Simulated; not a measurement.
# Nudged elastic band run: H2C18S

input.yaml

```yaml
crystal:
  lattice:
    - [7.398, 0.0, 0.0]
    - [-3.699, 6.406856, 0.0]
    - [0.0, 0.0, 11.0]
  atoms:
    - { symbol: C, position: [-0.0082016, -0.00793135, 0.07672119] }
    - { symbol: C, position: [0.2160008, 0.10417241, 0.07605755] }
    - { symbol: C, position: [-0.00592317, 0.32616719, 0.07724282] }
    - { symbol: C, position: [0.21378074, 0.43604192, 0.0767282] }
    - { symbol: C, position: [-0.0074639, 0.65723099, 0.07714355] }
    - { symbol: C, position: [0.21529799, 0.76861275, 0.07700994] }
    - { symbol: C, position: [0.32735993, -0.00719987, 0.0766246] }
    - { symbol: C, position: [0.54700523, 0.10259601, 0.07711892] }
    - { symbol: C, position: [0.32583269, 0.32384102, 0.07591851] }
    - { symbol: C, position: [0.54861644, 0.43530988, 0.07659602] }
    - { symbol: C, position: [0.32513919, 0.65882194, 0.07701514] }
    - { symbol: C, position: [0.54937744, 0.77090457, 0.07706669] }
    - { symbol: C, position: [0.65918499, -0.00947717, 0.07730055] }
    - { symbol: C, position: [0.88195626, 0.10186391, 0.07716383] }
    - { symbol: C, position: [0.65844321, 0.32542822, 0.07718941] }
    - { symbol: C, position: [0.88273709, 0.43761007, 0.07740041] }
    - { symbol: C, position: [0.6607858, 0.65957076, 0.07696161] }
    - { symbol: C, position: [0.88041954, 0.7693564, 0.07702311] }
    - { symbol: S, position: [0.31628318, 0.22476352, 0.40831341] }
    - { symbol: H, position: [0.46465105, 0.26892189, 0.32318438] }
    - { symbol: H, position: [0.21500151, 0.29043823, 0.33422027] }
basis:
  ecutwfc: 420.0
kpoints:
  mp_grid: { grid: [2, 2, 1] }
hamiltonian:
  xc: pbe
  dispersion: d3bj
  pseudopotentials: { kind: paw, paw: { folder: soft_1 } }
scf:
  occupations: { method: gaussian, width: 0.05 }
  lower_state_search: "off"
neb:
  images: 5
  f_tol: 0.05
  initial_path: idpp
  max_iterations: 25
  final_atoms:
    - { symbol: C, position: [-0.00598794, -0.02306602, 0.07308333] }
    - { symbol: C, position: [0.21510367, 0.08750189, 0.0727577] }
    - { symbol: C, position: [-0.00587858, 0.3083937, 0.07248161] }
    - { symbol: C, position: [0.21483971, 0.41866129, 0.07228008] }
    - { symbol: C, position: [-0.00798183, 0.64149017, 0.07319645] }
    - { symbol: C, position: [0.21695299, 0.7539988, 0.07321255] }
    - { symbol: C, position: [0.32748247, -0.0249714, 0.07316781] }
    - { symbol: C, position: [0.54814323, 0.08537558, 0.07320314] }
    - { symbol: C, position: [0.32541278, 0.30814123, 0.07243025] }
    - { symbol: C, position: [0.55027376, 0.42059332, 0.07296676] }
    - { symbol: C, position: [0.32729289, 0.64362487, 0.07297777] }
    - { symbol: C, position: [0.54836705, 0.75413481, 0.07325117] }
    - { symbol: C, position: [0.65863294, -0.02518258, 0.07326523] }
    - { symbol: C, position: [0.88358022, 0.08730601, 0.07295209] }
    - { symbol: C, position: [0.66059987, 0.31028155, 0.07312228] }
    - { symbol: C, position: [0.8816274, 0.42079929, 0.07298011] }
    - { symbol: C, position: [0.66079733, 0.64162821, 0.07321858] }
    - { symbol: C, position: [0.88147402, 0.75198132, 0.07332867] }
    - { symbol: S, position: [0.14475207, 0.27160802, 0.4066281] }
    - { symbol: H, position: [0.03139799, 0.14627666, 0.31374732] }
    - { symbol: H, position: [0.21075951, 0.44348653, 0.33665808] }
  order_check: true
```

Run as:

```bash
$ dft run input.yaml --threads 1 --pin off --max-ram 3072MiB --backend cpu --events-out ev --progress --plain --runs-dir out
```

Output, in part (warnings, iteration lines):

```
NEB end point (image 6): max|allowed force component| = 1.952e-2 eV/Å (the criterion of neb.relax_end_points is 1.000e-2)
NEB iter   1: max|band force component| = 1.204e0 eV/Å  barrier→ = 0.0964 eV  barrier← = 0.0969 eV  Δτ_max = 0.2000 Å  (82 SCF iters)
NEB iter   2: max|band force component| = 4.175e-1 eV/Å  barrier→ = 0.0158 eV  barrier← = 0.0162 eV  CI = image 3  Δτ_max = 0.1516 Å  (42 SCF iters)
NEB iter   3: max|band force component| = 1.165e-1 eV/Å  barrier→ = 0.0056 eV  barrier← = 0.0060 eV  CI = image 3  Δτ_max = 0.0823 Å  (40 SCF iters)
NEB iter   4: max|band force component| = 3.180e-2 eV/Å  barrier→ = 0.0035 eV  barrier← = 0.0039 eV  CI = image 3  CI's point: of a kind that is not told: the force calls were inconclusive, a negative curvature could not be distinguished from the path's own, the only one lies far off the path, or fixed occupations may fill a level only in part  Δτ_max = 0.0000 Å  (389 SCF iters)
```

It converged. The top lies less than 8 meV above the higher end, about what the thresholds resolve: that end is a shoulder or a very shallow well. By the program's own check the climbing image is of a kind that is not told: the force calls were inconclusive, a negative curvature could not be distinguished from the path's own, the only one lies far off the path, or fixed occupations may fill a level only in part (lowest curvatures found: -0.01 and 0.12 eV/Å²). Limits of this set-up: coarse k mesh, slab without dipole correction.

Final band:

| image | path coordinate (Å) | energy (eV) |
| --- | --- | --- |
| 0 | 0.00 | 0.000 |
| 1 | 0.60 | 0.001 |
| 2 | 1.21 | 0.003 |
| 3 | 1.81 | 0.003 |
| 4 | 2.41 | 0.003 |
| 5 | 3.01 | 0.000 |
| 6 | 3.60 | 0.000 |

Time of the run: 8.6 min on 1 thread of Arm Neoverse V2, with other jobs on the host, peak memory 0.93 GiB.
